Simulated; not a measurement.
A nudged elastic band was laid between two geometries of GeH4 + H2O (8 atoms, charge 0, multiplicity 1).

Level of theory: RKS BLYP-D4/def2-mTZVP.

```yaml
movable_images: 7
climbing_image: yes
spring: 5.0 eV/Å²
optimiser: quadratic models (default)
start_path: through a guess of the saddle point
force_threshold: 0.03 eV/Å
iteration_limit: 60
end_points: relaxed
```

Image 0:

```xyz
8
Properties=species:S:1:pos:R:3
Ge 0.537 0.041 -0.192
H 0.629 -0.048 1.350
H 1.978 0.076 -0.771
H -0.204 1.328 -0.615
H -0.186 -1.206 -0.752
O -2.544 -0.008 1.060
H -3.111 -0.749 0.771
H -2.566 -0.063 2.036
```

Image 8:

```xyz
8
Properties=species:S:1:pos:R:3
Ge -0.261 -0.126 -0.740
H -0.775 0.769 3.319
H 0.973 -0.855 -0.140
H -0.070 1.406 -0.734
H -0.550 -0.662 -2.170
O -1.723 -0.372 0.326
H -2.001 -1.309 0.352
H -1.060 0.519 2.673
```

(1) What changes between the two ends?

(2) Give the energies along the band, and the barrier.

(3) What is the geometry of the highest image?

## Answers

(1) Bonds broken: Ge1–H2, O6–H8. Bonds formed: Ge1–O6, H2–H8. GeH4 + H2O becomes GeH4O + H2.

(2) The forces met the threshold. The highest image is number 3 of 0 to 8, 1.95 eV above the first end and 1.97 eV above the last; the last end lies 0.01 eV below the first. Beside the main top the profile has a ripple of under 15 meV (maxima at images 3, 7), which may be a very shallow well or noise. Neighbouring images differ by up to 1.9 eV, so the band resolves the path poorly. A vibrational analysis at the climbing image gives one clearly imaginary mode, 1427i cm⁻¹: a first-order saddle point. The orbitals stay closed-shell, which can raise the energy where a bond breaks towards radicals; this wasn't checked here.

```csv
image,path coordinate (Å),energy (eV),Ge1–H2 (Å),O6–H8 (Å),Ge1–O6 (Å)
0,0.00,0.00,1.55,0.98,3.33
1,1.72,0.04,1.55,0.98,3.51
2,3.44,0.08,1.55,0.98,3.40
3,5.16,1.95,1.98,1.18,2.10
4,6.66,0.05,3.18,2.26,1.83
5,8.15,0.02,3.89,3.06,1.82
6,9.65,-0.02,4.43,2.57,1.82
7,11.15,0.00,4.26,2.65,1.83
8,12.65,-0.01,4.19,2.60,1.83
```

(3) 
```xyz
8
Properties=species:S:1:pos:R:3:forces:R:3
Ge -0.150 -0.010 -0.207 0.00 0.00 0.00
H -0.174 -0.971 1.526 0.00 0.00 0.00
H 1.144 0.717 0.215 0.00 0.00 0.00
H -0.877 0.867 -1.283 0.00 0.00 0.00
H 0.044 -1.407 -0.849 0.00 0.00 0.00
O -1.731 0.446 1.091 0.00 0.00 0.00
H -2.610 0.139 0.773 0.00 0.00 0.00
H -1.111 -0.412 1.620 0.00 0.00 0.00
```

The run took 7.9 min on 1 thread of Arm Neoverse V1, with other jobs on the host, peak memory 0.13 GiB.
